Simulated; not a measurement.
Q: The mean radii <r> (bohr) of the occupied orbitals of an atom or ion are listed with their occupations. Calculated with a radial shooting solver on a logarithmic mesh with Libxc functionals: Dirac Kohn-Sham, OLYP, spin-unpolarised, spherical densities, finite nucleus; Fermi nuclear charge, rms radius of each element as measured or else 0.836 A^(1/3) + 0.57 fm.

orbital  occ.      <r>
1s1/2       2  0.01388
2s1/2       2  0.05728
2p1/2       2  0.04642
2p3/2       4  0.05637
3s1/2       2   0.1447
3p1/2       2   0.1354
3p3/2       4   0.1514
3d3/2       4   0.1297
3d5/2       2   0.1344
4s1/2       2   0.2811

Name the element and its charge. Open shells, if any, fill j = l - 1/2 first.

A: Z = 91, protactinium, charge +65: Pa65+ in [Ar] 3d6 4s2. The 1s radius gives Z: for a bare nucleus <r> = (2 gamma + 1)/(2Z) with gamma = sqrt(1 - (Z/c)^2), 0.01371 bohr for Z = 91, and screening makes it slightly larger (0.01388 here). The occupations add up to 26, and the charge is Z minus that.

Cost: the calculation behind this took 0.06 s (wall time) on one thread (processor not recorded).
